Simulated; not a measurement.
Task: Charge is removed step by step from the 5f up level of the plutonium ion Pu2+, starting from [Rn] 5f(up 6, down 0). Level of theory: scalar-relativistic Kohn-Sham, r2SCAN, spin-polarised, spherical densities, finite nucleus; meta-GGA in the generalised Kohn-Sham scheme; Fermi nuclear charge, rms radius 5.8948 fm (a radial shooting solver on a logarithmic mesh with Libxc functionals). At the starting occupation the eigenvalue is -16.304 eV. Estimate the energy to remove one whole electron from this level, the eigenvalue at the end, and how far E(n) bends from a straight line.

Result: Delta-SCF 22.818 eV; final eigenvalue -29.520 eV; the deviation from the straight line is -1.654 eV at 0.5 electron removed, the largest on the grid computed. Slater's transition state (half an electron removed) gives 22.707 eV. Integrating minus the eigenvalue over the occupation (Janak's theorem) gives 22.775 eV. In this scalar-relativistic scheme the density is built from large components alone, so the theorem holds only approximately. The mean slope of the eigenvalue, de/dn, is 13.2 eV per electron. Ionisation energy of Pu2+ in the NIST Atomic Spectra Database: 21.1 eV (semi-empirical).

Beside tabulated values, note that scalar-relativistic runs lack spin-orbit coupling.

Cost: 9 timed runs behind this took 0.27 to 0.3 s of wall time each (median 0.28 s), on one thread (processor not recorded).
